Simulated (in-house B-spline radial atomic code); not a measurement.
Ra⁵⁺. Computed with a B-spline radial atomic code. Model: all-electron spherical atom, spin shells full or empty, radial basis limit, no spin-orbit coupling, Breit or QED, empty-state partial waves extrapolated as (l+1/2)^-4, RPA, G0W0 and static COHSEX of the highest shell as one setting changes (uncorrelated shells keep exact exchange).

Empty levels are discrete states of a finite basis, so the steps are uneven.

Without the two-electron picture change, core correlation of heavy ions comes too large.

Given: element Ra; charge 5; filled core Xe; hamiltonian one-electron scalar X2C; mean-field start PBE0; highest l of empty states 9; nuclear rms radius 5.7211 fm; lowest nl shells left uncorrelated 0; highest mean-field shell 6p up; box radius 10.43 bohr.

Shell: 4f 7 7, 5d 5 5, 6s 1 1, 6p 3 0 (electrons up and down).

```
highest empty level kept (hartree)  RPA correlation energy (hartree)  G0W0 level (eV)  G0W0 minus most complete (meV)  COHSEX level (eV)  linearised minus solved G0W0 (meV)
                                12                           -1.5346          -68.733                           285.3            -70.219                                -6.3
                                24                           -2.1414          -68.848                           170.1            -70.485                                -6.7
                                42                           -2.8984          -68.908                           110.2            -70.637                                -6.9
                                72                           -3.5907          -68.948                            69.9            -70.747                                  -7
                               120                           -4.3412          -68.977                            41.1            -70.826                                -7.1
                               216                                 ?                ?                               ?                  ?                                   ?
                               360                           -5.5567          -68.999                            19.3            -70.896                                -7.2
                               720                           -6.2404          -69.009                             9.5            -70.928                                -7.3
                              1440                           -6.7352          -69.014                             4.4            -70.943                                -7.3
                              3000                           -7.0532          -69.016                               2            -70.951                                -7.3
                              7200                                 ?                ?                               ?                  ?                                   ?
                             24000                           -7.4266          -69.018                               0            -70.956                                -7.3
```

Task: What follows for highest empty level kept = 7200?

Result: RPA correlation energy -7.2656 hartree; G0W0 level -69.018 eV; G0W0 minus most complete 0.6 meV; COHSEX level -70.955 eV; linearised minus solved G0W0 -7.3 meV.

Task: What follows for highest empty level kept = 216?

Result: RPA correlation energy -5.1137 hartree; G0W0 level -68.992 eV; G0W0 minus most complete 26 meV; COHSEX level -70.875 eV; linearised minus solved G0W0 -7.2 meV.

Run times: 11 timed runs behind this needed 4.3 to 8.8 s of wall time each (median 6.9 s), on one thread of Arm Neoverse N1. The hosts were shared with other jobs, which can slow a run.
